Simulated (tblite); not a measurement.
Compound: C2H3AlS2.
SMILES with atom numbers: `[CH:1]1=[CH:2][S:3][AlH:4][S:5]1` (hydrogens: H6 on C1; H7 on C2; H8 on Al4)

Computed with GFN2-xTB (tblite), gas phase: L-BFGS steps from a force-field or distance-geometry start until the largest atomic force falls under 0.01 eV/Å.

Step 33: E = -364.4913 eV
```
atom  x, y, z in Å  |  force x, y, z in eV/Å
C1     -1.0530    0.4421    0.3797    0.113   0.107  -0.013
C2     -0.8213   -0.8519    0.1767   -0.015  -0.030  -0.046
S3      0.6031   -1.5826   -0.6072   -0.049   0.157   0.090
Al4     1.6425    0.3672   -0.5276    0.039  -0.093  -0.046
S5      0.0261    1.7878   -0.0686   -0.055  -0.002   0.040
H6     -1.9614    0.7853    0.8542    0.057  -0.078  -0.048
H7     -1.5550   -1.5837    0.4740    0.004  -0.048   0.006
H8      3.1282    0.6451   -0.7055   -0.094  -0.015   0.017
```

Step 34: E = -364.4933 eV
```
atom  x, y, z in Å  |  force x, y, z in eV/Å
C1     -1.0487    0.4437    0.3776    0.062   0.036   0.028
C2     -0.8151   -0.8505    0.1783   -0.107  -0.023  -0.027
S3      0.6145   -1.5876   -0.5797   -0.018   0.077   0.040
Al4     1.6382    0.3641   -0.5348    0.002  -0.028  -0.001
S5      0.0332    1.7878   -0.0384    0.044   0.063  -0.016
H6     -1.9650    0.7807    0.8384    0.014  -0.055  -0.029
H7     -1.5621   -1.5752    0.4589    0.009  -0.073   0.013
H8      3.1141    0.6464   -0.7247   -0.006   0.004  -0.007
```

Q: Estimate the geometry and energy of step 35. (The exact step hangs on the optimiser's Hessian estimate; all steps are aligned on step 34, rigid shifts and turns removed.)

A: E = -364.4946 eV, largest force 0.088 eV/Å
```
atom  x, y, z in Å  |  force x, y, z in eV/Å
C1     -1.0515    0.4437    0.3778    0.054   0.020   0.029
C2     -0.8219   -0.8511    0.1769   -0.033  -0.005  -0.028
S3      0.6256   -1.5884   -0.5518   -0.066   0.041   0.041
Al4     1.6434    0.3629   -0.5322    0.025   0.020   0.008
S5      0.0438    1.7859   -0.0110    0.040   0.035  -0.018
H6     -1.9743    0.7816    0.8250    0.015  -0.046  -0.032
H7     -1.5715   -1.5770    0.4461    0.001  -0.062   0.003
H8      3.1155    0.6519   -0.7551   -0.035  -0.002  -0.004
```

The energy changes by -0.0013 eV. The first-order estimate −F·Δx gives -0.0017 eV and the mean of the old and new forces, exact on a quadratic surface, -0.0013 eV. The step makes an angle of 82° with the force vector and moves no atom by more than 0.031 Å.

The cost below is that of the whole relaxation. Time: 0.26 s of wall time. Hardware: an Arm Neoverse V1 with one thread, no GPU, shared host with 32 logical CPUs at a one-minute load of 25.
